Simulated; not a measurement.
Reactions of CH6BIOSi, SMILES `OB([SiH3])CI`.

Isolated molecules relaxed with PBE0-D4/def2-TZVP; ΔE leaves out vibrations. CCSD(T)/CBS is the MP2 limit (def2-TZVPP, def2-QZVPP) plus CCSD(T) − MP2 in def2-TZVPP, frozen cores. This one scheme is used for every species. Functionals use def2-TZVPP. B3LYP here is the variant with VWN-RPA as its local correlation; programs differ in this. Elements past krypton have def2 core potentials. For Br, I outer-core shells are correlated without core-valence functions, which leaves a few kJ/mol of doubt a bond. Scalar relativity is left out up to krypton. One conformer a species, not always the lowest.

```
                                                   reaction  MP2/CBS(def2) (kJ/mol)  B3LYP-D4 (kJ/mol)
                 `OB([SiH3])CI` + HBr → `BrCI` + `OB[SiH3]`                      93                 89
`OB([SiH3])CI` + `CC(=N)C=O` → `O=CB(O)[SiH3]` + `CC(=N)CI`                      32                 31
        `OB([SiH3])CI` + silanol → `[SiH3]OCI` + `OB[SiH3]`                     117                 95
               `OB([SiH3])CI` + HCl → `OB([SiH3])Cl` + `CI`                     -81                -85
```

Give the CCSD(T)/CBS values in the same order. (Best estimate.)

The calculation gave: 93, 30, 109, -80 kJ/mol.

Largest T1 diagnostic: 0.016, for `O=CB(O)[SiH3]`.

Wall times of runs on species here (2 to 11 atoms): PBE0-D4/def2-TZVPP single point (12 runs), 0.2 to 3.8 s each; PBE0-D4/def2-TZVP vibrational analysis (10 runs), 1.5 s to 3.2 min each. They ran on 2 to 4 threads of various AMD EPYC, Arm Neoverse and Intel Xeon processors (where recorded). Some hosts were shared, and the program was a development build.
